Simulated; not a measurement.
Mn tetrapyrazinoporphyrazine (C24H8MnN16). Charge 0, multiplicity 4. Geometry PBE-D4/def2-SVP.

```xyz
49

C     0.386   -3.771    5.210
C     1.109   -4.636    4.335
N     1.350   -4.350    3.052
C     0.844   -3.165    2.670
C     0.126   -2.306    3.540
N    -0.117   -2.594    4.829
C    -0.251   -1.137    2.764
N    -0.936   -0.115    3.255
C    -1.269    0.935    2.543
N    -0.986    1.179    1.192
C    -1.535    2.422    0.852
N    -1.499    3.025   -0.313
C    -0.902    2.506   -1.376
N    -0.233    1.289   -1.466
C     0.246    1.134   -2.765
N     0.935    0.114   -3.256
C     1.270   -0.935   -2.542
N     0.984   -1.180   -1.193
C     1.534   -2.423   -0.853
N     1.494   -3.027    0.311
C     0.896   -2.510    1.375
N     0.228   -1.291    1.465
C     2.196   -2.991   -2.031
N     2.848   -4.151   -2.161
C     3.334   -4.348   -3.398
C     3.170   -3.416   -4.455
N     2.514   -2.253   -4.316
C     2.033   -2.065   -3.082
C    -0.132    2.302   -3.542
N     0.112    2.591   -4.831
C    -0.392    3.769   -5.211
C    -1.115    4.633   -4.336
N    -1.357    4.346   -3.054
C    -0.851    3.161   -2.672
C    -2.193    2.992    2.032
N    -2.842    4.154    2.163
C    -3.323    4.353    3.400
C    -3.158    3.423    4.458
N    -2.504    2.258    4.319
C    -2.028    2.067    3.083
H     0.223   -4.073    6.260
H     1.497   -5.596    4.718
H     3.885   -5.288   -3.576
H     3.594   -3.637   -5.450
H    -0.228    4.071   -6.261
H    -1.503    5.594   -4.718
H    -3.872    5.294    3.580
H    -3.578    3.646    5.454
Mn   -0.002   -0.001   -0.001
```

The 6-31G sets use Cartesian d functions. B3LYP takes the VWN-RPA correlation. Single mean-field runs in 6-31G, def2-SVP, def2-TZVP are fitted with def2-universal-jkfit. At HF/6-31G, PBE-D4/def2-SVP, revPBE-D4/def2-TZVP, B3LYP-D4/6-31G and others the charge 0 quartet is spin-contaminated (final ⟨S²⟩ up to 7.99, 3.75 for a pure state).

Estimate the α-spin orbital energies around the gap (eV) with HF/6-31G, PBE-D4/def2-SVP, revPBE-D4/def2-TZVP, B3LYP-D4/6-31G, PBE0-D4/def2-TZVP.


| orbital | HF/6-31G | PBE-D4/def2-SVP | revPBE-D4/def2-TZVP | B3LYP-D4/6-31G | PBE0-D4/def2-TZVP |
| --- | --- | --- | --- | --- | --- |
| HOMO−13 | -11.89 | -7.32 | -7.26 | -8.74 | -9.10 |
| HOMO−12 | -11.84 | -7.29 | -7.23 | -8.19 | -8.63 |
| HOMO−11 | -11.36 | -7.04 | -7.01 | -8.05 | -8.61 |
| HOMO−10 | -11.18 | -7.02 | -6.99 | -8.03 | -8.40 |
| HOMO−9 | -11.13 | -6.93 | -6.98 | -7.85 | -8.03 |
| HOMO−8 | -11.11 | -6.91 | -6.94 | -7.67 | -8.00 |
| HOMO−7 | -11.05 | -6.63 | -6.57 | -7.67 | -7.94 |
| HOMO−6 | -10.89 | -6.36 | -6.35 | -7.65 | -7.85 |
| HOMO−5 | -10.88 | -6.32 | -6.28 | -7.45 | -7.83 |
| HOMO−4 | -10.78 | -5.94 | -6.07 | -7.04 | -7.69 |
| HOMO−3 | -10.15 | -5.86 | -5.99 | -6.96 | -7.57 |
| HOMO−2 | -9.75 | -5.83 | -5.94 | -6.92 | -7.56 |
| HOMO−1 | -8.97 | -5.82 | -5.91 | -6.90 | -7.51 |
| HOMO | -7.02 | -5.76 | -5.68 | -6.12 | -6.14 |
| LUMO | 0.70 | -4.12 | -4.07 | -3.71 | -3.67 |
| LUMO+1 | 1.69 | -4.07 | -4.02 | -3.66 | -3.61 |
| LUMO+2 | 2.17 | -3.32 | -3.27 | -2.62 | -2.43 |
| LUMO+3 | 2.25 | -3.13 | -3.15 | -2.36 | -2.39 |
| LUMO+4 | 2.34 | -2.95 | -3.01 | -2.09 | -2.22 |
| LUMO+5 | 2.41 | -2.84 | -2.89 | -2.01 | -2.09 |
| β HOMO | -10.48 | -4.91 | -4.89 | -5.27 | -5.50 |
| β LUMO | -0.94 | -4.70 | -4.67 | -4.08 | -4.00 |

Time and hardware: 5 timed runs behind this (inputs of 49 atoms) took 14 to 40 s of wall time each (median 22 s), on one NVIDIA H100 GPU, with 4 threads of AMD EPYC 7R13. Among them: PBE-D4/def2-SVP single point, 14 s; B3LYP-D4/6-31G single point, 22 s; revPBE-D4/def2-TZVP single point, 22 s; PBE0-D4/def2-TZVP single point, 40 s. Launch command: `dft run in.yaml --threads 4 --pin off --events-out ev --progress --plain --max-ram 46080MiB --backend cuda --devices 0, --max-vram 37GiB`. Each time covers all that its run computed. The hosts and some GPUs were shared with other jobs. The program was a development build.
